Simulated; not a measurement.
Consider the formal exchange of groups at the Al–C bond: `B[CH2][AlH][GeH3]` + CH₄ → `[CH3][AlH][GeH3]` + `BC`.

Program: an electronic-structure code. Geometries: PBE0-D4/def2-TZVP. ΔE: electronic, gas phase. CCSD(T)/CBS is the MP2 limit (def2-TZVPP, def2-QZVPP) plus CCSD(T) − MP2 in def2-TZVPP, frozen cores. This one scheme is used for every species. For Ge outer-core shells are correlated without core-valence functions, which leaves a few kJ/mol of doubt a bond. Scalar relativity is left out up to krypton. Each species was taken in one conformer, which may not be the lowest.

```csv
level,ΔE (kcal/mol)
MP2/def2-TZVPP,11.3
CCSD/def2-TZVPP,9.9
```

Question: What does CCSD(T)/CBS give? (Estimate.)

Answer: the program gave: +10.6 kcal/mol. The listed levels differ from it by 0.7, -0.7 kcal/mol.

Largest T1 diagnostic among the species: 0.012.

The D4 term adds +1.3 kcal/mol with B3LYP and +0.7 kcal/mol with PBE0; it sums over pairs of atoms, weighted by their polarisabilities, and B3LYP, whose exchange is more repulsive, gets the larger term. In def2-TZVPP, CCSD(T) changes the Hartree–Fock value by +4.0 kcal/mol (the triples alone add +0.8 kcal/mol) and MP2 changes it by +4.5 kcal/mol.

B3LYP here is the variant with VWN-RPA as its local correlation; programs differ in this.

CCSD(T)/CBS has its own doubt, a few kJ/mol and more with outer-core shells, so smaller differences from it don't rank the levels.

Wall-clock times of runs on species here (5 to 12 atoms): PBE0-D4/def2-TZVPP single point (4 runs), 0.25 to 3.7 s each on 2 to 4 threads; PBE0-D4/def2-TZVP vibrational analysis (3 runs), 1.7 s to 2 min each on 2 threads. The processor was Arm Neoverse V1 (where recorded). Some hosts were shared, so the times are rough. The program was a development build.
